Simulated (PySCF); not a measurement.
B(Cl)(Me)2(OH2) (C2H8BClO), SMILES CB(Cl)C.O (of its parts, which are bonded in the computed structure), neutral, multiplicity 1. Atoms are numbered in the order given.

```xyz
13

B     -0.0955     0.2737     0.2887
Cl     0.9503    -0.4884    -1.0981
C      0.5038     0.0019     1.7425
H      0.8169    -1.0514     1.9140
H     -0.1992     0.2984     2.5510
H      1.4170     0.6179     1.8795
C     -0.6884     1.7008    -0.0808
H     -1.4212     2.0502     0.6770
H     -1.1784     1.7289    -1.0756
H      0.1345     2.4458    -0.1067
O     -1.4587    -0.8267     0.1640
H     -1.2607    -1.5368     0.8104
H     -1.2094    -1.2215    -0.7079
```

Geometry optimised at PBE-D3(BJ)/def2-SVP. The structure was generated by enumeration; whether it is a known compound was not checked.

All values below come from PBE-D3(BJ)/def2-SVP in PySCF.

Frequencies are harmonic and unscaled.

| mode | ν (cm⁻¹) | IR (km/mol) | moving atoms (share of kinetic energy) |
|---|---|---|---|
| 1 | 149 | 61.4 | H 90 % |
| 2 | 183 | 0.0 | H 96 % |
| 3 | 205 | 0.0 | H 90 % |
| 4 | 219 | 1.8 | H 33 %, C 30 %, O 22 %, Cl 15 % |
| 5 | 236 | 4.2 | H 36 %, O 26 %, C 25 %, Cl 12 % |
| 6 | 289 | 11.2 | O 33 %, H 28 %, Cl 19 %, C 18 % |
| 7 | 298 | 1.0 | H 32 %, O 27 %, C 21 %, Cl 11 %, B 8 % |
| 8 | 316 | 8.0 | C 32 %, H 31 %, O 13 %, B 13 %, Cl 12 % |
| 9 | 397 | 91.9 | B 51 %, H 23 %, O 15 %, C 9 % |
| 10 | 503 | 30.1 | Cl 31 %, B 30 %, H 19 %, C 14 % |
| 11 | 692 | 112.5 | H 88 % |
| 12 | 696 | 171.0 | H 67 %, C 23 % |
| 13 | 770 | 14.1 | H 69 %, C 26 % |
| 14 | 802 | 14.2 | H 68 %, C 26 % |
| 15 | 813 | 2.6 | H 67 %, C 24 % |
| 16 | 910 | 86.9 | H 53 %, C 23 %, B 23 % |
| 17 | 1035 | 154.0 | B 46 %, H 38 %, C 15 % |
| 18 | 1128 | 47.6 | B 54 %, H 41 % |
| 19 | 1277 | 29.3 | H 74 %, C 24 % |
| 20 | 1294 | 95.6 | H 53 %, C 32 %, B 15 % |
| 21 | 1383 | 0.1 | H 96 % |
| 22 | 1389 | 0.4 | H 96 % |
| 23 | 1400 | 4.0 | H 96 % |
| 24 | 1403 | 0.4 | H 96 % |
| 25 | 1572 | 50.0 | H 93 % |
| 26 | 2952 | 13.1 | H 97 % |
| 27 | 2966 | 7.5 | H 97 % |
| 28 | 3033 | 24.7 | H 91 %, C 9 % |
| 29 | 3050 | 3.0 | H 91 %, C 9 % |
| 30 | 3054 | 23.5 | H 91 %, C 9 % |
| 31 | 3058 | 17.1 | H 91 %, C 9 % |
| 32 | 3502 | 94.5 | H 95 % |
| 33 | 3676 | 90.2 | H 94 % |
